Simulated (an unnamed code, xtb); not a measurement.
One start relaxed at several levels (xtb for GFN2-xTB, else the unnamed code in def2-TZVP; the unnamed code runs restricted): C3H12Si2 (intended: SMILES CC[Si@H](C)[SiH3]), bond C1-H7 stretched by 0.9 A.

```xyz
17

C     -1.8424    -0.7744     1.0433
C     -0.3218    -0.8370     0.9829
Si     0.3201    -0.1895    -0.6551
C      2.1668    -0.4454    -0.7364
Si    -0.1207     1.9921    -0.8470
H     -2.1915     0.2766     0.9613
H     -2.4736    -1.5204     2.8001
H     -2.2875    -1.3765     0.2226
H      0.1110    -0.2297     1.8056
H      0.0092    -1.8900     1.1033
H     -0.3194    -0.9207    -1.7587
H      2.6529     0.1048     0.0954
H      2.5500    -0.0655    -1.7055
H      2.3938    -1.5275    -0.6469
H     -1.5757     2.2022    -0.8231
H      0.5001     2.7113     0.2750
H      0.4289     2.4897    -2.1166
```
Charge 0, spin multiplicity 1.

Bonds are judged by distance (1.2 times the sum of covalent radii, 1.32 for bridging hydrogen, 1.5 where pieces are held stiffly; atoms across a flat four-ring of two O, N, S or halogen bridges, and doubly bridged s-block atoms, are not joined).

```
level     first stationary point  lowering from it (kcal/mol)  final structure  point group  C–C bonds (Å)  C–Si bonds (Å)  Si–Si bonds (Å)  lowest mode (cm⁻¹)  rough cost (core-s, shared machine)
--------  ----------------------  ---------------------------  ---------------  -----------  -------------  --------------  ---------------  ------------------  -----------------------------------
GFN2-xTB                 minimum                          0.0       same bonds           C1          1.523  1.906 to 1.913            2.319                  46                                    -
PBE                      minimum                          0.0       same bonds           C1          1.535  1.891 to 1.899            2.358                  58                                  800
PBE0                     minimum                          0.0       same bonds           C1          1.526  1.879 to 1.886            2.349                  59                                 1000
```

GFN2-xTB: Another start of this set ends 5.31 kcal/mol lower at this level (C[SiH2][C@H](C)[SiH3]; C1).
